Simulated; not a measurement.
C2H5FSSi can be A, `F[Si]1(S)CC1`, or B, `F/C=C(\[SiH3])S`.

Isolated molecules relaxed with PBE0-D4/def2-TZVP; ΔE leaves out vibrations. CBS: MP2 limit from def2 TZ/QZ plus the TZ coupled-cluster correction, frozen cores. Functionals use def2-TZVPP. B3LYP here is the variant with VWN-RPA as its local correlation; programs differ in this. Each species was taken in one conformer, which may not be the lowest.

Question: Which isomer does CCSD(T)/CBS put lower? Give the gap. (An estimate is asked.)

Answer: The calculation gave: A, by 65.0 kcal/mol.

Question: Give E(B) − E(A) in kcal/mol with B3LYP-D4, B3LYP, ωB97M-V, B2PLYP, PBE0-D4, r2SCAN-D4, PBE-D4. (An estimate is asked.)

Answer: The calculation gave: B3LYP-D4 60.2, B3LYP 60.6, ωB97M-V 64.9, B2PLYP 63.0, PBE0-D4 65.1, r2SCAN-D4 65.3, PBE-D4 61.7. None reverses the order clearly.

Largest T1 diagnostic: 0.013.

From PBE to PBE0 (25 % exact exchange), in def2-TZVPP and without D4, E(B) − E(A) moves by +3.4 kcal/mol. In def2-TZVPP, CCSD(T) changes the Hartree–Fock value by +2.7 kcal/mol (the triples alone add −0.8 kcal/mol) and MP2 changes it by +7.1 kcal/mol.

Wall times of runs on species here (10 atoms): PBE-D4/def2-TZVPP single point (2 runs), 1.1 to 1.9 s each; PBE0-D4/def2-TZVP vibrational analysis, 2.3 min. They ran on 4 threads of AMD EPYC 9R45 or Arm Neoverse V2 (where recorded). Some hosts were shared, and the program was a development build.
